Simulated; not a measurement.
Consider the isomerisation: `C=C[SiH](F)C=C` → `CC1(F)C=C1[SiH3]`.

Calculated with an electronic-structure code (gas phase, PBE0-D4/def2-TZVP geometries, no zero-point term in ΔE). CCSD(T)/CBS is the MP2 limit (def2-TZVPP, def2-QZVPP) plus CCSD(T) − MP2 in def2-TZVPP, frozen cores. Functionals use def2-TZVPP. One conformer a species, not always the lowest.

| species | r2SCAN energy (Eh) |
| --- | --- |
| `C=C[SiH](F)C=C` | -545.94672 |
| `CC1(F)C=C1[SiH3]` | -545.83745 |

Problem. Work out ΔE.

Solution. ΔE = (-545.83745) − (-545.94672) = 0.10927 Eh = +2.97 eV. CCSD(T)/CBS gives +3.22 eV.

Largest T1 diagnostic among the species: 0.012.

From PBE to PBE0 (25 % exact exchange), in def2-TZVPP and without D4, ΔE moves by +0.05 eV. In def2-TZVPP, CCSD(T) changes the Hartree–Fock value by −0.18 eV (the triples alone add −0.02 eV) and MP2 changes it by −0.25 eV.

Wall-clock times of runs on species here: CCSD(T)/def2-TZVPP single point (2 runs), 7.9 to 13 min each. They ran on 4 threads of Arm Neoverse V2 or Intel Xeon at 2.6 GHz. Shared hosts; development build.
